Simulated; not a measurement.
U4+, 88 electrons, occupied as [Rn] 5f2. Method: scalar-relativistic Kohn-Sham, r2SCAN, spin-polarised, spherical densities, finite nucleus; open shells are filled with parallel spins first (spin-orbit coupling, left out, can overturn this in heavy ions); meta-GGA in the generalised Kohn-Sham scheme; Fermi nuclear charge, rms radius 5.8571 fm; computed with a radial shooting solver on a logarithmic mesh with Libxc functionals.

Normalised radial functions P(r) = r R(r), r in bohr:

r	5d up	5d down	6p up
0.002716	0.0004	0.0004	0.0111
0.004217	0.0012	0.0012	0.0218
0.006548	0.0036	0.0037	0.0418
0.01009	0.0110	0.0110	0.0748
0.01566	0.0323	0.0324	0.1226
0.02432	0.0875	0.0879	0.1670
0.03776	0.2068	0.2077	0.1525
0.05862	0.3888	0.3904	0.0071
0.0903	0.4812	0.4830	-0.2031
0.1402	0.1594	0.1599	-0.1566
0.2177	-0.5278	-0.5301	0.2450
0.338	-0.5294	-0.5309	0.1967
0.5249	0.5971	0.6006	-0.4309
0.8085	1.2458	1.2471	-0.1919
1.255	0.7001	0.6964	0.7479
1.949	0.1416	0.1419	0.7954
3.026	0.0079	0.0084	0.2423
4.699	0.0001	0.0001	0.0181

5d up: eigenvalue -139.73 eV, 2 radial nodes at r = 0.156, 0.427 bohr, <r> = 0.881 bohr, 90 % of the charge inside 1.28 bohr. 5d down: eigenvalue -138.15 eV, 2 radial nodes at r = 0.156, 0.427 bohr, <r> = 0.879 bohr, 90 % of the charge inside 1.28 bohr. 6p up: eigenvalue -59.243 eV, 4 radial nodes at r = 0.0595, 0.169, 0.389, 0.884 bohr, <r> = 1.72 bohr, 90 % of the charge inside 2.44 bohr.

Timing: the run behind this took 0.3 s of wall time on one thread (processor not recorded).
